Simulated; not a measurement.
Harmonic frequencies (cm⁻¹) at PBE0-D4/def2-TZVP from the program: 83, 143, 168, 404, 472, 511, 558, 619, 654, 734, 789, 831, 857, 887, 933, 940, 1040, 1363, 2186, 2207, 2216, 2225, 2704, 3597.

(1) Which molecule is it?
A. `[SiH3][CH](Cl)[In]([TeH])[I]`
B. `[SiH3][SiH]1BN1`
C. `OC1=COC1`
D. `B1N[SiH2][SiH2]1`

Results:

(1) B.

Wall-clock times of runs on species here: PBE0-D4/def2-TZVP vibrational analysis (4 runs), 2.3 to 3.1 min each. They ran on 2 threads of AMD EPYC 7R13 or Arm Neoverse V1, plus one NVIDIA H100 GPU for one of the runs. Shared hosts and GPUs; development build.
